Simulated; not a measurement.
**Energy profile**

The step: C₂H₆Zn ([CH3][Zn][CH3]) + CH₂O ([CH2][O]) → C₃H₈OZn ([CH3][CH2][O][Zn][CH3]); bonds formed: Zn1–O4, C2–C5; bonds broken: Zn1–C2 (atoms numbered as in the saddle structure below).

```csv
atom,x (Å),y (Å),z (Å)
Zn1,-0.5139,0.0240,-0.3115
C2,1.2246,-0.4698,0.8208
C3,-2.0091,-0.9682,-1.0586
O4,-0.0746,1.9764,-0.3408
C5,0.9662,1.6415,0.3149
H6,0.6910,-0.8959,1.6775
H7,1.5132,-1.2818,0.1423
H8,2.1481,-0.0369,1.1977
H9,-2.9386,-0.4137,-0.9155
H10,-2.1092,-1.9504,-0.5934
H11,-1.8607,-1.1091,-2.1319
H12,1.9407,1.6253,-0.1919
H13,1.0225,1.8583,1.3903
```

Electronic energies by CCSD(T) at an estimated basis limit (MP2 extrapolated from triple and quadruple zeta, plus CCSD(T) − MP2 in triple zeta), on PBE0-D4/def2-TZVP structures; C₃H₈OZn, singlet; no counterpoise correction. Program: an electronic-structure code. Basis: def2-TZVPP and def2-QZVPP. Cores are frozen in the correlated methods. The 3s and 3p shells of Cu and Zn are frozen; filled d shells are correlated. Extrapolation: Hartree–Fock as exp(−7.88 √X), correlation as X^−2.97.

Q: Give the profile in kJ/mol, counted from the separated reactants. (Judge from chemistry; the value comes from the calculation.)

A: The calculation gives:
| point | kJ/mol |
| --- | --- |
| separated: C₂H₆Zn (linked as [CH3][Zn][CH3]; Zn1, C2, C3, H6, H7, H8, H9, H10, H11; singlet) + CH₂O (linked as [CH2][O]; O4, C5, H12, H13; singlet) | 0.0 |
| start structure | -21.9 |
| saddle | 62.6 |
| end structure | -137.0 |

The T1 diagnostic stays at or below 0.017.

For scale, one of the runs: CCSD(T)/def2-TZVPP, 300 basis functions, launched by `dft run in.yaml --threads 4 --pin off --events-out ev --progress --plain --max-ram 66560MiB --backend cuda --devices 0, --max-vram 37GiB`. Time: 16 s of wall clock on 4 CPU threads of an AMD EPYC 7R13 and a share of one NVIDIA H100; the host was shared. Peak host memory: 0.86 GiB.
